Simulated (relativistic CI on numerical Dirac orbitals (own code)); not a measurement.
**Inner-shell lines of Th LVIII**

Calculated at this level of theory: Dirac-Coulomb-Breit CI, orbitals from a KLI potential per configuration, QED by a radiative potential, unscaled Slater integrals (own radial code, finite nucleus).

CI space (outside the closed core 1s2 2s2 3s2 3p6 3d10): 2p6 4s2 4p3, 2p5 4s2 4p3 4d, 2p5 4s2 4p3 5s, 2p5 4s2 4p3 5d, 2p6 4s 4p4, 2p5 4s 4p4 5s. Levels of other configurations are missing.

The table holds the strongest lines. The upper levels have an inner-shell vacancy. Auger decay, open to those above the ionisation limit, is not computed, and radiative decays to configurations outside the model are missing too. Absolute energies can be off by a few tenths of a per cent, so close lines can change order. LS names give the leading component, which can be well under half, for lower levels too. Brackets number the levels in order of energy.

```csv
λ (Å),Upper,Lower,A (s⁻¹),gA (s⁻¹)
0.762929,2p5 4s2 4p3 4d 4D_7/2 [93],2p6 4s2 4p3 2D°_5/2 [3],2.56e+14,2.05e+15
0.762901,2p5 4s2 4p3 4d 4P_5/2 [87],2p6 4s2 4p3 4S°_3/2 [2],1.20e+15,7.21e+15
0.762889,2p5 4s2 4p3 4d 2D_5/2 [34],2p6 4s2 4p3 2P°_3/2 [1],1.05e+15,6.30e+15
0.762844,2p5 4s2 4p3 4d 2F_7/2 [95],2p6 4s2 4p3 2D°_5/2 [3],8.19e+14,6.55e+15
0.762594,2p5 4s2 4p3 4d 2D_3/2 [109],2p6 4s2 4p3 2P°_1/2 [4],6.62e+14,2.65e+15
0.762589,2p5 4s2 4p3 4d 2D_5/2 [139],2p6 4s2 4p3 2P°_3/2 [8],1.37e+15,8.25e+15
0.762583,2p5 4s2 4p3 4d 2D_5/2 [100],2p6 4s2 4p3 2D°_5/2 [3],4.10e+14,2.46e+15
0.76243,2p5 4s2 4p3 4d 2P_3/2 [96],2p6 4s2 4p3 4S°_3/2 [2],5.13e+14,2.05e+15
0.762352,2p5 4s2 4p3 4d 2P_3/2 [38],2p6 4s2 4p3 2P°_3/2 [1],8.20e+14,3.28e+15
0.762342,2p5 4s2 4p3 4d 2D_3/2 [112],2p6 4s2 4p3 2P°_1/2 [4],4.83e+14,1.93e+15
0.762245,2p5 4s2 4p3 4d 4P_1/2 [39],2p6 4s2 4p3 2P°_3/2 [1],1.10e+15,2.20e+15
0.762136,2p5 4s2 4p3 4d 2D_3/2 [109],2p6 4s2 4p3 2D°_5/2 [3],4.60e+14,1.84e+15
0.761885,2p5 4s2 4p3 4d 2D_3/2 [112],2p6 4s2 4p3 2D°_5/2 [3],5.67e+14,2.27e+15
0.761882,2p5 4s2 4p3 4d 2D_5/2 [113],2p6 4s2 4p3 2D°_5/2 [3],5.58e+14,3.35e+15
0.706883,2p5 4s2 4p3 5d 2D_5/2 [191],2p6 4s2 4p3 2P°_3/2 [1],3.19e+14,1.92e+15
0.706831,2p5 4s2 4p3 5d 2P_3/2 [193],2p6 4s2 4p3 2P°_3/2 [1],5.62e+14,2.25e+15
0.706687,2p5 4s2 4p3 5d 2F_7/2 [282],2p6 4s2 4p3 2D°_5/2 [3],2.81e+14,2.25e+15
0.706597,2p5 4s2 4p3 5d 2D_5/2 [283],2p6 4s2 4p3 2D°_5/2 [3],4.89e+14,2.94e+15
0.706557,2p5 4s2 4p3 5d 2P_3/2 [284],2p6 4s2 4p3 2D°_5/2 [3],6.09e+14,2.43e+15
0.706042,2p5 4s2 4p3 5d 2F_7/2 [298],2p6 4s2 4p3 2D°_5/2 [3],2.72e+14,2.18e+15
0.632836,2p5 4s2 4p3 4d 2D_3/2 [362],2p6 4s2 4p3 2P°_3/2 [1],7.91e+14,3.16e+15
0.632778,2p5 4s2 4p3 4d 4P_1/2 [378],2p6 4s2 4p3 4S°_3/2 [2],9.44e+14,1.89e+15
0.632767,2p5 4s2 4p3 4d 2D_3/2 [383],2p6 4s2 4p3 2P°_1/2 [4],7.00e+14,2.80e+15
0.632763,2p5 4s2 4p3 4d 2D_5/2 [363],2p6 4s2 4p3 2P°_3/2 [1],9.56e+14,5.73e+15
0.632751,2p5 4s2 4p3 4d 4P_1/2 [364],2p6 4s2 4p3 2P°_3/2 [1],9.83e+14,1.97e+15
0.632727,2p5 4s2 4p3 4d 2D_3/2 [379],2p6 4s2 4p3 4S°_3/2 [2],8.68e+14,3.47e+15
0.632669,2p5 4s2 4p3 4d 2F_7/2 [382],2p6 4s2 4p3 2D°_5/2 [3],9.64e+14,7.72e+15
0.632541,2p5 4s2 4p3 4d 4G_5/2 [381],2p6 4s2 4p3 4S°_3/2 [2],3.30e+14,1.98e+15
0.632284,2p5 4s2 4p3 4d 2D_5/2 [385],2p6 4s2 4p3 2D°_5/2 [3],3.48e+14,2.09e+15
0.632151,2p5 4s2 4p3 4d 2P_1/2 [390],2p6 4s2 4p3 2P°_1/2 [4],8.90e+14,1.78e+15
0.632036,2p5 4s2 4p3 4d 2D_5/2 [385],2p6 4s2 4p3 4S°_3/2 [2],3.31e+14,1.98e+15
0.592601,2p5 4s2 4p3 5d 2D_5/2 [484],2p6 4s2 4p3 2D°_5/2 [3],2.83e+14,1.70e+15
0.592571,2p5 4s2 4p3 5d 2D_5/2 [450],2p6 4s2 4p3 2P°_3/2 [1],4.43e+14,2.66e+15
0.592539,2p5 4s2 4p3 5d 4P_5/2 [479],2p6 4s2 4p3 4S°_3/2 [2],3.76e+14,2.26e+15
0.592212,2p5 4s2 4p3 5d 2F_7/2 [492],2p6 4s2 4p3 2D°_5/2 [3],2.40e+14,1.92e+15
```

The calculation behind this took 1.2 s (wall time) on one thread (processor not recorded).
